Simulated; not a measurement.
Basis-set extrapolation for `[CH3][Al-]([PH3+])([Cl])[Cl]` (PBE0-D4/def2-TZVP geometry, frozen core). Multiplicity 1, RHF reference.

```
                       def2-TZVPP    def2-QZVPP
                 HF  -1543.248456  -1543.293074
    MP2 correlation     -0.803409     -0.874166
CCSD(T) correlation     -0.912944       not run
```

Energies in hartree. Use E(X) = E(∞) + A·exp(−7.88·√X) for Hartree–Fock and E(X) = E(∞) + B·X^(−2.97) for correlation, with X = 3 and 4, and add CCSD(T) minus MP2 of the smaller set to the MP2 limit.

What is the CCSD(T) energy at the basis-set limit?

HF limit: -1543.293074 + (-0.044618) × 0.13774 = -1543.29922. MP2 limit: -0.874166 + (-0.070757) × 0.74074 = -0.92658. Higher-order term: -0.912944 − (-0.803409) = -0.10953. Total: -1544.33533 hartree, 456.7 kJ/mol below CCSD(T)/def2-TZVPP.

Wall times of runs on this molecule (11 atoms): PBE0-D4/def2-TZVPP single point, 4.6 s; CCSD(T)/def2-TZVPP single point, 3.5 min. They ran on 4 threads of Arm Neoverse V2. The hosts were shared, and the program was a development build.
